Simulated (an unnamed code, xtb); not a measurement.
C3H6Br: 3 structures ranked

3 gas-phase structures of C3H6Br, found in a search over its isomers (lower ones may exist). Each was relaxed with GFN2-xTB; where two conformers were screened, the lower at r2SCAN-D4/def2-SVP is listed:

A. `CC[CH]Br`, a doublet
B. `[CH2]CCBr`, a doublet
C. `C[C](C)Br`, a doublet

Make a reasoned guess at their ranking by r2SCAN-D4/def2-SVP single-point energy.

Calculated order at r2SCAN-D4/def2-SVP: C (0.0), A (5.7), B (10.2) kcal/mol.

Energies above the lowest of each column, in kcal/mol; the last columns are at B3LYP-D3(BJ)/def2-SVP geometries (a dash: not run or not comparable):

```json
{"structure": "C", "GFN2-xTB": "0.0", "HF/STO-3G": "0.0", "r2SCAN-D4/def2-SVP": "0.0", "B3LYP-D3(BJ)/def2-SVP": "0.0", "CCSD(T)/def2-SVP + ΔMP2/def2-TZVPP": "0.0"}
{"structure": "A", "GFN2-xTB": "5.0", "HF/STO-3G": "4.3", "r2SCAN-D4/def2-SVP": "5.7", "B3LYP-D3(BJ)/def2-SVP": "4.9", "CCSD(T)/def2-SVP + ΔMP2/def2-TZVPP": "4.1"}
{"structure": "B", "GFN2-xTB": "14.1", "HF/STO-3G": "11.7", "r2SCAN-D4/def2-SVP": "10.2", "B3LYP-D3(BJ)/def2-SVP": "9.5", "CCSD(T)/def2-SVP + ΔMP2/def2-TZVPP": "–"}
```

Every level run on C puts it lowest or level with the lowest. Some further structures that were screened fall inside this span and aren't listed. Flexible structures stand in one conformer each, not always the lowest. Frequencies (B3LYP-D3(BJ)/def2-SVP) were run for A, C alone. Open shells are spin-unrestricted. ΔMP2 is the change of the MP2 energy from the smaller to the larger basis.

Programs: unnamed code, xtb 6.7.1.

Wall time of the runs with 10 atoms in the input: unnamed code (15 runs), 0.18 s to 2.1 min each. They ran on 2 threads of Intel Xeon 6975P-C (Granite Rapids). The hosts were shared, so the times are rough. The unnamed code was a development build.
